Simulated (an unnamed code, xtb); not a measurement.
Final energies of C2H10OSi2 (drawn as OC[SiH2]C[SiH3]), multiplicity 1 in kcal/mol relative to the start "all coordinates scaled by 0.85", each level at its own relaxed geometry (xtb for GFN2-xTB, else the unnamed code in def2-TZVP; the unnamed code runs restricted). A star marks a level that ends at another structure (bonds, symmetry or shape) than PBE0. These are local relaxations, not a global search.

The structure taken as zero, at PBE0/def2-TZVP:

```xyz
15

O     -3.0565    -0.2034     0.1108
C     -1.7510     0.1604    -0.3209
Si    -0.4313    -0.2638     0.9687
C      1.2543     0.4259     0.5231
Si     1.9967    -0.2263    -1.0681
H     -3.2233     0.2141     0.9597
H     -1.5682    -0.3969    -1.2437
H     -1.6995     1.2255    -0.5932
H     -0.9025     0.3179     2.2628
H     -0.3502    -1.7394     1.1414
H      1.1883     1.5176     0.4603
H      1.9452     0.1980     1.3425
H      2.1244    -1.7071    -1.0102
H      1.1285     0.1220    -2.2258
H      3.3450     0.3554    -1.3075
```
Charge 0, spin multiplicity 1.

```
start                                                                                                        ends at PBE0 as  GFN2-xTB   PBE  PBE0
--------------------------------  ------------------------------------------------------------------------------------------  --------  ----  ----
positions of O1 and C4 exchanged              complex of C2H8Si2 + H2O (closest contact C···H 2.6 Å), C=C[SiH2][SiH3].O (C1)    -19.6*  14.7  17.5
positions of O1 and C2 exchanged  lost O–H, C–H, C–H; formed O–H, O–H, C–H (bonds: 3 C–H, 1 C–O, 3 C–Si, 2 H–O, 5 H–Si) (C1)     77.0*  74.7  77.8
all coordinates scaled by 0.85                                                                               same bonds (C1)       0.0   0.0   0.0
```

* positions of O1 and C4 exchanged, GFN2-xTB: complex of C2H6OSi + H4Si (closest contact H···H 2.7 Å), C=C[SiH2]O.[SiH4] (C1).
* positions of O1 and C2 exchanged, GFN2-xTB: lost O–H, C–H, C–H; formed O–H, O–H, C–H (bonds: 3 C–H, 1 C–O, 3 C–Si, 2 H–O, 5 H–Si) (C1); against PBE0: C–O 1.60 against 1.66 Å; C–Si 1.84/1.89/1.94 against 1.84/1.86/1.89 Å; C–Si–C–Si torsions 49° against 20°.

positions of O1 and C4 exchanged at PBE0: Distances between the pieces and their soft modes are only loosely converged.
